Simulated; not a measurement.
Mulliken charges of CH3AsFNO (`N=C(F)O[AsH2]`) from B3LYP/def2-TZVPP (PBE0-D4/def2-TZVP geometry).

```json
{"atom": "N1", "x (Å)": "-0.281", "y (Å)": "0.696", "z (Å)": "1.234", "charge (e)": "-0.344"}
{"atom": "C2", "x (Å)": "0.476", "y (Å)": "-0.226", "z (Å)": "0.846", "charge (e)": "0.355"}
{"atom": "F3", "x (Å)": "1.199", "y (Å)": "-1.007", "z (Å)": "1.645", "charge (e)": "-0.178"}
{"atom": "O4", "x (Å)": "0.667", "y (Å)": "-0.567", "z (Å)": "-0.401", "charge (e)": "-0.342"}
{"atom": "As5", "x (Å)": "-0.158", "y (Å)": "0.588", "z (Å)": "-1.592", "charge (e)": "0.372"}
{"atom": "H6", "x (Å)": "-0.281", "y (Å)": "0.807", "z (Å)": "2.241", "charge (e)": "0.153"}
{"atom": "H7", "x (Å)": "0.046", "y (Å)": "-0.441", "z (Å)": "-2.703", "charge (e)": "-0.014"}
{"atom": "H8", "x (Å)": "-1.576", "y (Å)": "0.094", "z (Å)": "-1.326", "charge (e)": "-0.002"}
```

**Question.** By hand: the dipole of these point charges (1 e Å = 4.8032 D).

**Answer.** Σ q r = (-0.275, 0.402, -0.489) e Å, of length 0.690 e Å = 3.31 D.

**Question.** How does the dipole of the full density compare? (Estimate.)

**Answer.** Computed: (-0.128, 0.107, -0.186) e Å, 1.20 D; the point charges give 2.76 times that, at 11° from its direction.

Point charges leave out the atoms' own dipoles, such as those of lone pairs, and Mulliken's split depends on the basis, so the two needn't agree.

B3LYP here is the variant with VWN-RPA as its local correlation; programs differ in this.

Wall-clock times of runs on this molecule (8 atoms): PBE0-D4/def2-TZVPP single point, 2.1 s; PBE0-D4/def2-TZVP relaxation, 24 s; PBE0-D4/def2-TZVP vibrational analysis, 89 s. They ran on 4 threads of AMD EPYC 7B13. The hosts were shared with other jobs. The program was a development build.
